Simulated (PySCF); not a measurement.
Can point charges reproduce the dipole moment of `[C@H]1(CC#N)OBOCC1`?

Coordinates (PBE0-D3(BJ)/def2-SVP, Å) and charges (e) from the PBE0/pcSseg-1 density (PySCF):

| atom | x | y | z | Mulliken | IAO | Hirshfeld | ESP-fitted |
| --- | --- | --- | --- | --- | --- | --- | --- |
| N1 | 3.431 | -1.379 | -0.112 | -0.2475 | -0.2428 | -0.2235 | -0.4722 |
| C2 | 2.723 | -0.476 | 0.038 | +0.0481 | +0.1312 | +0.0874 | +0.4483 |
| C3 | 1.792 | 0.626 | 0.227 | -0.1492 | -0.2976 | -0.0442 | -0.6807 |
| C4 | 0.363 | 0.148 | 0.491 | +0.0288 | +0.1048 | +0.0597 | +0.6816 |
| C5 | -0.232 | -0.653 | -0.655 | -0.2814 | -0.2961 | -0.0789 | -0.5071 |
| C6 | -1.701 | -0.911 | -0.387 | +0.0947 | -0.0504 | +0.0160 | +0.3529 |
| O7 | -2.391 | 0.288 | -0.101 | -0.4994 | -0.3963 | -0.1782 | -0.5733 |
| B8 | -1.734 | 1.340 | 0.445 | +0.4998 | +0.3552 | +0.2097 | +0.7082 |
| O9 | -0.404 | 1.305 | 0.749 | -0.5088 | -0.4100 | -0.1720 | -0.6222 |
| H10 | 2.123 | 1.245 | 1.075 | +0.1861 | +0.1904 | +0.0717 | +0.2384 |
| H11 | 1.800 | 1.270 | -0.668 | +0.1718 | +0.1804 | +0.0670 | +0.2380 |
| H12 | 0.371 | -0.477 | 1.404 | +0.1326 | +0.1368 | +0.0440 | +0.0028 |
| H13 | 0.312 | -1.601 | -0.784 | +0.1621 | +0.1607 | +0.0545 | +0.1215 |
| H14 | -0.120 | -0.080 | -1.592 | +0.1327 | +0.1391 | +0.0442 | +0.1619 |
| H15 | -2.184 | -1.378 | -1.258 | +0.1351 | +0.1563 | +0.0538 | +0.0424 |
| H16 | -1.822 | -1.605 | 0.464 | +0.1187 | +0.1366 | +0.0462 | +0.0105 |
| H17 | -2.343 | 2.353 | 0.673 | -0.0240 | +0.0018 | -0.0575 | -0.1510 |

Form Σ q r in debye for every column and set it beside the full dipole.

The full density gives (-1.24, 0.27, -0.24) D, 1.29 D in size; dipole vectors point from the negative to the positive end.

```tsv
scheme	μx	μy	μz	size (D)	share of the full size (%)	angle to the full dipole (°)
Mulliken	-0.99	-0.62	-0.71	1.36	106	46
IAO	-0.49	-0.63	-0.40	0.89	69	63
Hirshfeld	-1.10	0.33	-0.14	1.16	90	6
ESP-fitted	-1.27	0.26	-0.23	1.32	102	1
```

Which set comes closest?

Length of the difference vector: ESP-fitted 0.03 D, Hirshfeld 0.18 D, Mulliken 1.04 D, IAO 1.18 D. Closest: ESP-fitted. 

What is left for the Hirshfeld atoms' own dipoles?

The shares of the density sum to the whole, so what Σ q r misses lies in dipoles about the nuclei. The atomic dipoles sum to (-1.24, 0.27, -0.24) − (-1.10, 0.33, -0.14) = (-0.14, -0.06, -0.10) D, 0.18 D in size.

With the origin at the mean of the coordinates, (-0.001, 0.001, 0.001) Å, which are the largest single terms, by size, of the ESP-fitted dipole along the direction of the full one?

N1 +8.08, O7 -6.54, B8 +6.33, C2 -5.86, C3 +5.34 D; all 17 atoms together +1.32 D. The single terms depend on the origin, their sum doesn't.

Give the size of the full dipole in other units.

1.29 D = 0.509 au = 0.269 e·Å = 4.31 × 10⁻³⁰ C·m.

One conformer (not necessarily the lowest) at the PBE0-D3(BJ)/def2-SVP geometry, without solvent, vibrations or thermal averaging.

Timing: the PBE0/pcSseg-1 NMR shielding run behind this (17 atoms in its input) took 36 s of wall time on one thread of Arm Neoverse V1, with a peak memory of 0.93 GiB. The host was shared with other jobs.
